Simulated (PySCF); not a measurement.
CaF (SMILES [F][Ca+]), charge +1, singlet, at a GFN2-xTB geometry (such geometries of metal compounds can be far from the true shape); PySCF with SCAN/6-31G.

Starting point, a job that works:

Here is a job for PySCF.
```python
from pyscf import gto, scf, dft

mol = gto.M(
    atom='''
Ca   -0.00000000   -0.00000000   -0.61305209
F     0.00000000    0.00000000    1.36233797
''',
    basis='6-31g',
    charge=1,
    verbose=4,
)

mf = dft.RKS(mol)
mf.xc = 'scan'
mf.kernel()
```

It converges to -777.15731 Eh.

Edit:
```diff
     charge=1,
+    spin=2,
 )
-mf = dft.RKS(mol)
+mf = dft.UKS(mol)
 mf.xc = 'scan'
```

**Question.** What does the program do after this edit?

**Answer.** The spin was typed as 2, another state of the same parity. The run ends without an error, but with the wrong result: -776.98200 Eh against -777.15731 Eh for the correct input (110.0 kcal/mol). Signs: electrons (alpha, beta) 15, 13 in place of 14, 14; <S^2> 2.00 in place of 0.00.

Edit:
```diff
 mf.xc = 'scan'
+mf.grids.level = 0
 mf.kernel()
```

**Question.** What happens when this is run?

**Answer.** grids.level = 0 is too coarse. The run ends without an error, but with the wrong result: -777.27241 Eh against -777.15731 Eh for the correct input (-72.2 kcal/mol). Signs: electrons on the grid 27.995 in place of 28.000.

Edit:
```diff
 mf.xc = 'scan'
+mf.max_cycle = 3
 mf.kernel()
```

**Question.** Predict the outcome of the edited job.

**Answer.** max_cycle is too small for the SCF. The run doesn't converge: `SCF not converged.`.

Edit:
```diff
 mf.xc = 'scan'
-mf.kernel()
+mf.kernel
+print('E =', mf.e_tot)
```

**Question.** Predict the outcome of the edited job.

**Answer.** mf.kernel was named but not called. No SCF is run; the script ends without an error and prints an energy of 0.
